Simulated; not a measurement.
In(NCMe)H3 (C₂H₆InN): single points at one geometry.

```yaml
crystal:
  periodic: [false, false, false]
  atoms:
    - {symbol: In, position_ang: [0.000521, 0.005050, -2.691257]}
    - {symbol: N, position_ang: [-0.009236, 0.000206, -0.254404]}
    - {symbol: C, position_ang: [-0.004856, -0.001568, 0.911909]}
    - {symbol: C, position_ang: [0.000935, -0.004391, 2.363918]}
    - {symbol: H, position_ang: [-1.037335, -0.038935, 2.749527]}
    - {symbol: H, position_ang: [0.493228, 0.912274, 2.745088]}
    - {symbol: H, position_ang: [0.551744, -0.888800, 2.741217]}
    - {symbol: H, position_ang: [1.745531, 0.006692, -2.844170]}
    - {symbol: H, position_ang: [-0.871415, 1.515031, -2.857773]}
    - {symbol: H, position_ang: [-0.869118, -1.505548, -2.864054]}
basis:
  gaussian: {orbitals: def2-TZVPP, initial_orbitals: start.molden}
correlation: {method: ccsd_t}
scf: {omitted_lower_state_checks: [starts]}
output: {orbitals: {seedname: orbitals}}
```

The file start.molden holds the orbitals of an earlier run on this structure, at another level or in another basis.

```sh
$ dft run in.yaml --threads 4 --pin off --events-out ev --progress --plain --max-ram 3916MiB
```

It prints (some lines left out):

```
Functional definition: HF
1509 factors; integrals over basis functions are off by at most 1.3e-3 eV
mean field evaluation 1: about -8785.6665 eV, gradient 2.3e1 eV
mean field evaluation 2: about -8786.4687 eV, gradient 7.5e-1 eV
mean field evaluation 4: about -8786.6787 eV, gradient 5.7e-3 eV
mean field evaluation 8: about -8786.6787 eV, gradient 2.3e-6 eV
mean field -8786.67872504 eV, -322.9044873206 hartree, gradient 2.4e-6 eV, S^2 0.000000; 0 other end points of the search recorded, 0 dependent functions left out
7 core orbitals not correlated: weight in the atoms' cores, before any rotation towards them, 1.000 or more for the frozen orbitals, at most 0.000 for the correlated occupied ones
reference -8786.67872504 eV, -322.9044873206 hartree; 16, 16 occupied and 204, 204 virtual orbitals, 1509 factors
second order -22.51193383 eV of doubles, -0.00000000 eV of singles
cycle   1  -22.34664580 eV  change    1.7e-1 eV  update   1.2e-1
cycle   2  -23.06483860 eV  change   -7.2e-1 eV  update   3.8e-2
cycle   3  -23.20008951 eV  change   -1.4e-1 eV  update   1.8e-2
cycle   4  -23.19576266 eV  change    4.3e-3 eV  update   4.7e-3
cycle   5  -23.19705766 eV  change   -1.3e-3 eV  update   1.8e-3
cycle   6  -23.19706351 eV  change   -5.8e-6 eV  update   4.0e-4
cycle   7  -23.19716457 eV  change   -1.0e-4 eV  update   1.5e-4
cycle   8  -23.19723832 eV  change   -7.4e-5 eV  update   4.3e-5
cycle   9  -23.19726130 eV  change   -2.3e-5 eV  update   1.8e-5
perturbative correction -0.91606800 eV, -0.0336648781 hartree
Total energy: -8810.79205435 eV, -323.7906358280 hartree
Checks for a lower state left out: starts
```

Run time 5.9 min (4 threads of Arm Neoverse V1 on a shared host), peak host memory 2 GiB.

As the first input, with `gaussian: {orbitals: def2-TZVP, initial_orbitals: start.molden}`, `hamiltonian: {xc: pbe0, dispersion: d4}` and without the key `correlation` (abridged; 2 s):

```
Functional definition: PBE0
mean field -8831.30684515 eV, -324.5445404844 hartree, gradient 1.3e-5 eV, S^2 0.000000
Total energy: -8831.44226906 eV, -324.5495172213 hartree
Checks for a lower state left out: starts
```

Geometry: PBE-D4/def2-SVP.

In the def2 sets In takes a core potential; there is no spin–orbit coupling. Correlated methods freeze 7 core orbitals; core or outer-core shells of In are correlated, in sets that lack core-valence functions.
